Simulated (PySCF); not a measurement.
## How methods differ on the ionisation energy of Bh⁹⁷⁺

Bh⁹⁷⁺ [Ne] → Bh⁹⁸⁺ [He] 2s2 2p5 [2p1/2^2 2p3/2^3, M_J = 3/2], as a difference of total energies. Computed with PySCF 2.14 in an uncontracted even-tempered set (16 s from 110 bohr⁻², ratio 2.4; 14 p from 140 bohr⁻², ratio 2.4; 5 d from 480 bohr⁻², ratio 2.6; 4 f from 710 bohr⁻², ratio 2.6), with the two-component X2C-1e Hamiltonian. Correlated levels: nothing frozen; the 26 highest virtual spinors dropped. "Screened" scales the spin-orbit matrix elements by Boettger's factors to mimic the two-electron term; Breit and QED terms are absent.

| method | ionisation energy (eV) |
| --- | --- |
| GHF (spin-free) | 37255.3 |
| GMP2 (spin-free) | 37257.3 |
| GHF (screened spin-orbit) | 35257.5 |
| GMP2 (screened spin-orbit) | 35259.4 |

For this ion Breit and QED terms and the two-electron picture change, all absent here, outweigh the correlation shift from GHF to GMP2.

The spin-free rows lack the spin-orbit shift.

For comparison: 35200 ± 400 eV (theoretical estimate listed by NIST; NIST Atomic Spectra Database, ionization energies).
